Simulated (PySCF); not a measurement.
A calculated (MN15, PySCF 2.14, aug-cc-pVDZ-X2C, scalar relativity by spin-free X2C-1e) atom or ion has these occupied shells.

```
shell  electrons  orbital energy (eV)  rms radius, mean of both spins (bohr)
 1s α          1            -103940.3                                 0.0163
 1s β          1            -103940.3                                 0.0163
 2s α          1             -18979.4                                 0.0661
 2s β          1             -18979.4                                 0.0661
 2p α          3             -16148.3                                 0.0616
 2p β          3             -16148.3                                 0.0616
 3s α          1              -4680.3                                  0.169
 3s β          1              -4680.3                                  0.169
 3p α          3              -3892.5                                  0.173
 3p β          3              -3892.5                                  0.173
 3d β          5              -3103.2                                  0.158
 3d α          5              -3103.2                                  0.158
 4s β          1              -1137.6                                  0.368
 4s α          1              -1137.6                                  0.368
 4p α          3              -881.00                                  0.394
 4p β          3              -881.00                                  0.394
 4d α          5              -592.57                                  0.414
 4d β          5              -592.57                                  0.414
 4f β          7              -281.52                                  0.420
 4f α          7              -281.52                                  0.420
 5s α          1              -253.02                                  0.776
 5s β          1              -253.02                                  0.776
 5p α          3              -171.52                                  0.874
 5p β          3              -171.51                                  0.874
 5d α          5              -79.381                                   1.06
 5d β          5              -79.370                                   1.06
 6s α          1              -45.970                                   1.79
 6s β          1              -45.904                                   1.79
 6p α          3              -26.158                                   2.19
 6p β          3              -26.058                                   2.19
 7p α          1               -5.737                                   5.97
```

**Question.** Name the element and its charge.

**Answer.** Ra⁺ (radium, charge +1), in [Rn] 7p1, 2P determinant (an excited configuration).
